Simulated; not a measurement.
All-electron atom: Mg2+ in [Ne]. Calculated with a radial shooting solver on a logarithmic mesh with Libxc functionals: scalar-relativistic Kohn-Sham, exchange-only r2SCAN, spin-polarised, spherical densities, finite nucleus; meta-GGA in the generalised Kohn-Sham scheme; Fermi nuclear charge, rms radius 3.057 fm.

Normalised radial functions P(r) = r R(r), r in bohr:

r,1s,2s,2p
0.01153,0.8128,0.2066,0.0068
0.01279,0.8880,0.2256,0.0082
0.01419,0.9686,0.2459,0.0100
0.01562,1.0477,0.2658,0.0121
0.01733,1.1385,0.2886,0.0147
0.01923,1.2344,0.3125,0.0178
0.02134,1.3351,0.3375,0.0217
0.02349,1.4319,0.3614,0.0259
0.02607,1.5402,0.3878,0.0314
0.02892,1.6511,0.4146,0.0380
0.03209,1.7635,0.4413,0.0459
0.03533,1.8672,0.4653,0.0545
0.0392,1.9779,0.4902,0.0656
0.04349,2.0847,0.5131,0.0787
0.04826,2.1853,0.5331,0.0942
0.05312,2.2701,0.5481,0.1110
0.05895,2.3505,0.5595,0.1321
0.06541,2.4159,0.5645,0.1567
0.072,2.4600,0.5622,0.1829
0.07989,2.4871,0.5508,0.2154
0.08864,2.4898,0.5286,0.2525
0.09836,2.4654,0.4941,0.2946
0.1083,2.4171,0.4500,0.3381
0.1201,2.3359,0.3880,0.3903
0.1333,2.2247,0.3102,0.4476
0.1479,2.0850,0.2164,0.5099
0.1628,1.9332,0.1157,0.5715
0.1807,1.7479,-0.0081,0.6420
0.2005,1.5465,-0.1456,0.7155
0.2207,1.3526,-0.2821,0.7846
0.2448,1.1410,-0.4366,0.8591
0.2717,0.9354,-0.5931,0.9307
0.3015,0.7433,-0.7457,0.9968
0.3318,0.5839,-0.8778,1.0511
0.3682,0.4345,-1.0050,1.0997
0.4086,0.3107,-1.1097,1.1347
0.4533,0.2124,-1.1863,1.1537
0.499,0.1431,-1.2285,1.1551
0.5537,0.0885,-1.2410,1.1384
0.6144,0.0515,-1.2186,1.1025
0.6817,0.0281,-1.1630,1.0480
0.7504,0.0150,-1.0857,0.9827
0.8327,0.0071,-0.9793,0.8982
0.9239,0.0031,-0.8563,0.8027
1.017,0.0013,-0.7348,0.7081
1.128,0.0005,-0.6021,0.6027
1.252,0.0001,-0.4752,0.4984
1.389,0.0000,-0.3600,0.3993
1.529,0.0000,-0.2677,0.3156
1.697,0.0000,-0.1852,0.2360
1.883,0.0000,-0.1214,0.1692
2.089,0.0000,-0.0750,0.1160
2.3,0.0000,-0.0454,0.0782
2.552,0.0000,-0.0246,0.0484

1s: eigenvalue -1288.9 eV, 0 radial nodes, <r> = 0.131 bohr, 90 % of the charge inside 0.233 bohr. 2s: eigenvalue -102.30 eV, 1 radial node at r = 0.179 bohr, <r> = 0.693 bohr, 90 % of the charge inside 1.10 bohr. 2p: eigenvalue -66.987 eV, 0 radial nodes, <r> = 0.682 bohr, 90 % of the charge inside 1.16 bohr.

The calculation behind this took 0.08 s of wall time on one thread (processor not recorded).
